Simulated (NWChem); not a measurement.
System: C2H5Au; SMILES of its parts C=C.[AuH]

Output (shortened):

```
             Northwest Computational Chemistry Package (NWChem) 7.3.0
             --------------------------------------------------------

 C2V symmetry detected

                             Geometry "geometry" -> ""
                             -------------------------

 Output coordinates in angstroms (scale by  1.889725989 to convert to a.u.)

  No.       Tag          Charge          X              Y              Z
 ---- ---------------- ---------- -------------- -------------- --------------
    1 Au                  79.0000     0.00000000     0.00000000     0.33436971
    2 H                    1.0000     0.00000000     0.00000000     1.78922192
    3 C                    6.0000     0.00000000    -0.68006673    -1.72649477
    4 C                    6.0000     0.00000000     0.68006673    -1.72649477
    5 H                    1.0000     0.91162915    -1.23756859    -1.87162288
    6 H                    1.0000    -0.91162915    -1.23756859    -1.87162288
    7 H                    1.0000    -0.91162915     1.23756859    -1.87162288
    8 H                    1.0000     0.91162915     1.23756859    -1.87162288

 Effective nuclear repulsion energy (a.u.)     357.4995194937

      Symmetry information
      --------------------

 Group name             C2v
 Group number             16
 Group order               4
 No. of unique centers     4

                                Z-matrix (autoz)
                                --------

 Units are Angstrom for bonds and degrees for angles

      Type          Name      I     J     K     L     M      Value
      ----------- --------  ----- ----- ----- ----- ----- ----------
    1 Stretch                  1     2                       1.45485
    2 Stretch                  1     3                       2.17017
    3 Stretch                  1     4                       2.17017
    4 Stretch                  3     4                       1.36013
    5 Stretch                  3     5                       1.07840
    6 Stretch                  3     6                       1.07840
    7 Stretch                  4     7                       1.07840
    8 Stretch                  4     8                       1.07840
    9 Bend                     1     3     4                71.73758
   10 Bend                     1     3     5               106.84616
   11 Bend                     1     3     6               106.84616
   12 Bend                     1     4     3                71.73758
   13 Bend                     1     4     7               106.84616
   14 Bend                     1     4     8               106.84616
   15 Bend                     2     1     3               161.73758
   16 Bend                     2     1     4               161.73758
   17 Bend                     3     1     4                36.52485
   18 Bend                     3     4     7               121.12944
   19 Bend                     3     4     8               121.12944
   20 Bend                     4     3     5               121.12944
   21 Bend                     4     3     6               121.12944
   22 Bend                     5     3     6               115.42030
   23 Bend                     7     4     8               115.42030
   24 Torsion                  1     3     4     7         -99.04538
   25 Torsion                  1     3     4     8          99.04538
   26 Torsion                  1     4     3     5         -99.04538
   27 Torsion                  1     4     3     6          99.04538
   28 Torsion                  2     1     3     4         180.00000
   29 Torsion                  2     1     3     5         -62.03820
   30 Torsion                  2     1     3     6          62.03820
   31 Torsion                  2     1     4     3         180.00000
   32 Torsion                  2     1     4     7         -62.03820
   33 Torsion                  2     1     4     8          62.03820
   34 Torsion                  3     1     4     7         117.96180
   35 Torsion                  3     1     4     8        -117.96180
   36 Torsion                  4     1     3     5         117.96180
   37 Torsion                  4     1     3     6        -117.96180
   38 Torsion                  5     3     4     7         161.90924
   39 Torsion                  5     3     4     8           0.00000
   40 Torsion                  6     3     4     7           0.00000
   41 Torsion                  6     3     4     8        -161.90924

                           NWChem Geometry Optimization
                           ----------------------------

 maximum gradient threshold         (gmax) =   0.000450
 rms gradient threshold             (grms) =   0.000300
 maximum cartesian step threshold   (xmax) =   0.001800
 rms cartesian step threshold       (xrms) =   0.001200
 fixed trust radius                (trust) =   0.300000
 source of zmatrix                         =   autoz

          -------------------
          Energy Minimization
          -------------------

 Using diagonal initial Hessian
 Scaling for Hessian diagonals: bonds = 1.00  angles = 0.25  torsions = 0.10

          --------
          Step   0

                                 NWChem DFT Module
                                 -----------------

 Summary of "ao basis" -> "ao basis" (spherical)
 ------------------------------------------------------------------------------
       Tag                 Description            Shells   Functions and Types
 ---------------- ------------------------------  ------  ---------------------
 Au                         def2-svp                12       32   6s3p2d1f
 H                          def2-svp                 3        5   2s1p
 C                          def2-svp                 6       14   3s2p1d

      Symmetry analysis of basis
      --------------------------

        a1         33
        a2         12
        b1         17
        b2         23

[...]

      ----------------------
      Optimization converged
      ----------------------

  Step       Energy      Delta E   Gmax     Grms     Xrms     Xmax
  ---- ---------------- -------- -------- -------- -------- --------
@    6    -214.80832723 -2.5D-07  0.00007  0.00002  0.00026  0.00067
                                     ok       ok       ok       ok

                                Z-matrix (autoz)
                                --------

 Units are Angstrom for bonds and degrees for angles

[...]

 Rotational Constants
 --------------------
 A=   0.790170 cm-1  (  1.136854 K)
 B=   0.133475 cm-1  (  0.192036 K)
 C=   0.119935 cm-1  (  0.172556 K)

 Temperature                      =   298.15K
 frequency scaling parameter      =   1.0000

 Zero-Point correction to Energy  =   36.771 kcal/mol  (  0.058598 au)
 Thermal correction to Energy     =   39.693 kcal/mol  (  0.063255 au)
 Thermal correction to Enthalpy   =   40.285 kcal/mol  (  0.064199 au)

 Total Entropy                    =   70.880 cal/mol-K
   - Translational                =   42.130 cal/mol-K (mol. weight = 226.0057)
   - Rotational                   =   22.972 cal/mol-K (symmetry #  =        2)
   - Vibrational                  =    5.778 cal/mol-K

 Cv (constant volume heat capacity) =   15.574 cal/mol-K
   - Translational                  =    2.979 cal/mol-K
   - Rotational                     =    2.979 cal/mol-K
   - Vibrational                    =    9.616 cal/mol-K

[normal modes left out]

 ----------------------------------------------------------------------------
 Normal Eigenvalue ||           Projected Infra Red Intensities
  Mode   [cm**-1]  || [atomic units] [(debye/angs)**2] [(KM/mol)] [arbitrary]
 ------ ---------- || -------------- ----------------- ---------- -----------
    1       -0.000 ||    0.003379           0.078         3.294       5.637
    2       -0.000 ||    0.000000           0.000         0.000       0.001
    3        0.000 ||    0.000500           0.012         0.487       0.834
    4        0.000 ||    0.000491           0.011         0.479       0.819
    5        0.000 ||    0.003788           0.087         3.692       6.319
    6        0.000 ||    0.000004           0.000         0.004       0.007
    7      257.051 ||    0.000265           0.006         0.258       0.442
    8      276.571 ||    0.003361           0.078         3.276       5.607
    9      463.107 ||    0.002035           0.047         1.984       3.396
   10      498.306 ||    0.006748           0.156         6.579      11.258
   11      588.769 ||    0.009581           0.221         9.340      15.983
   12      790.004 ||    0.001652           0.038         1.610       2.755
   13      932.331 ||    0.007560           0.174         7.370      12.611
   14      947.064 ||    0.030680           0.708        29.908      51.180
   15      993.716 ||    0.000000           0.000         0.000       0.000
   16     1168.514 ||    0.000000           0.000         0.000       0.000
   17     1282.427 ||    0.000952           0.022         0.928       1.588
   18     1390.453 ||    0.008440           0.195         8.228      14.080
   19     1553.537 ||    0.000052           0.001         0.051       0.087
   20     2108.594 ||    0.063110           1.456        61.523     105.282
   21     3066.991 ||    0.000060           0.001         0.059       0.101
   22     3075.540 ||    0.001019           0.024         0.993       1.700
   23     3161.582 ||    0.000000           0.000         0.000       0.000
   24     3179.260 ||    0.000188           0.004         0.183       0.313
 ----------------------------------------------------------------------------
```

Level: PBE-D3(BJ)/def2-SVP with def2 effective core potentials on Au. def2 effective core potentials on Au; no spin-orbit coupling.

Question: Which NWChem input produces such a log?

Answer: Several could match; the one computed here: the input that was run:
```
start job
memory heap 200 mb stack 900 mb global 1100 mb
geometry units angstroms
  Au     0.122284    -0.129065     0.178420
  H      0.828575    -0.874507     1.208985
  C     -0.767384     0.421668    -1.722853
  C     -0.989073     1.432210    -0.839891
  H      0.036041     0.474386    -2.440256
  H     -1.529868    -0.311011    -1.934933
  H     -1.933413     1.528222    -0.328087
  H     -0.367420     2.313236    -0.833745
end
basis spherical
  * library def2-svp
end
ecp
  Au library def2-ecp
end
dft
  xc xpbe96 cpbe96
  disp vdw 4
  iterations 150
end
driver
  maxiter 120
end
task dft optimize
dft
  grid fine
  convergence energy 1d-8 density 1d-7
end
task dft freq numerical
```
